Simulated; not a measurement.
Reactions of CH4FNSe, SMILES `NC(F)[SeH]`.

Program: an electronic-structure code. Geometries: PBE0-D4/def2-TZVP. ΔE: electronic, gas phase. CCSD(T)/CBS adds triple-zeta CCSD(T) − MP2 to the extrapolated MP2 energy (def2 sets, frozen cores). This one scheme is used for every species. For Ge, Se outer-core shells are correlated without core-valence functions, which leaves a few kJ/mol of doubt a bond. Scalar relativity is left out up to krypton. One conformer a species, not always the lowest.

(1) Order these by ΔE at CCSD(T)/CBS, lowest first. (Estimate.)
A. `NC(F)[SeH]` + `B[CH2][GeH3]` → `B[CH2][GeH2][SeH]` + `NCF`
B. `NC(F)[SeH]` + `CO[SiH2]F` → `F[SiH2]OC[SeH]` + `NCF`
C. `NC(F)[SeH]` + `C[SiH2][AlH][OH]` → `[OH][AlH][SiH2][SeH]` + `CC(N)F`
D. `NC(F)[SeH]` + H₂S → `FC(S)[SeH]` + NH₃
E. `NC(F)[SeH]` + `CB(O)CN` → `NCB(O)[SeH]` + `CC(N)F`
F. `NC(F)[SeH]` + `[SiH3]B1CN1` → `[SiH3]B1NC1[SeH]` + `NCF`

Largest T1 diagnostic: 0.014, for `[SiH3]B1CN1`.

## Answers

(1) A (-119.6 kJ/mol), C (-108.8 kJ/mol), E (-91.7 kJ/mol), F (-28.2 kJ/mol), B (-19.7 kJ/mol), D (+5.1 kJ/mol).

Wall times of runs on species here (3 to 13 atoms): PBE0-D4/def2-TZVP relaxation (16 runs), 0.6 s to 1.9 min each; PBE0-D4/def2-TZVP vibrational analysis (15 runs), 2.9 s to 4.3 min each. They ran on 2 to 4 threads of various AMD EPYC, Arm Neoverse and Intel Xeon processors (where recorded). Some hosts were shared, and the program was a development build.
